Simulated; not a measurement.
The numbers below are computed, except where a source is named.
All-electron atom: the boron ion B+ in [He] 2s1.5 3s0.5 (fractional occupations, a model configuration). Code: a radial shooting solver on a logarithmic mesh with Libxc functionals. Model: scalar-relativistic Kohn-Sham, PBE, spin-unpolarised, spherical densities, point nucleus.

Local quantities along the radius. ELF = 1/(1 + alpha^2) is the electron localisation function; alpha = (tau - tau_W)/tau_unif compares the Pauli kinetic energy density with that of the uniform gas; r v_xc is r times the local exchange-correlation potential (hartree bohr); -r V(r) is the screened charge that the Kohn-Sham potential presents (atomic units). tau is taken from the large components.

r (bohr),ELF,alpha,r v_xc,-r V(r)
0.02066,1.000,4.689e-06,-0.1107,4.891
0.02606,1.000,7.896e-06,-0.1304,4.854
0.03312,1.000,0.00001379,-0.1550,4.805
0.04211,1.000,0.00002467,-0.1847,4.743
0.05353,1.000,0.00004545,-0.2197,4.664
0.06805,1.000,0.00008690,-0.2602,4.566
0.08651,1.000,0.0001741,-0.3058,4.445
0.11,1.000,0.0003698,-0.3550,4.298
0.1398,1.000,0.0008461,-0.4051,4.125
0.1763,1.000,0.002059,-0.4501,3.937
0.2241,1.000,0.005807,-0.4868,3.723
0.2849,1.000,0.01904,-0.5047,3.495
0.3622,0.994,0.07534,-0.4952,3.258
0.4605,0.880,0.3687,-0.4607,3.016
0.5854,0.200,1.998,-0.4347,2.797
0.7442,0.027,5.957,-0.4051,2.573
0.946,0.098,3.037,-0.3848,2.345
1.193,0.800,0.4994,-0.5378,2.290
1.517,0.990,0.1001,-0.6011,2.152
1.928,0.948,0.2346,-0.5574,1.946
2.451,0.277,1.617,-0.4813,1.751
3.116,0.017,7.571,-0.4431,1.624
3.961,0.046,4.573,-0.4255,1.532
5.035,0.697,0.6600,-0.5356,1.584
6.401,0.991,0.09472,-0.4145,1.430
8.073,1.000,0.01601,-0.3634,1.366
10.26,1.000,0.002648,-0.2444,1.245
13.05,1.000,0.0004328,-0.1077,1.108

On this mesh the ELF has minima near r = 0.74, 3.5 bohr, which separate the shells, and maxima near 1.5 (0.99).

Timing: the calculation behind this took 0.05 s on one thread of Arm Neoverse V2. The host was shared, so the time is rough.
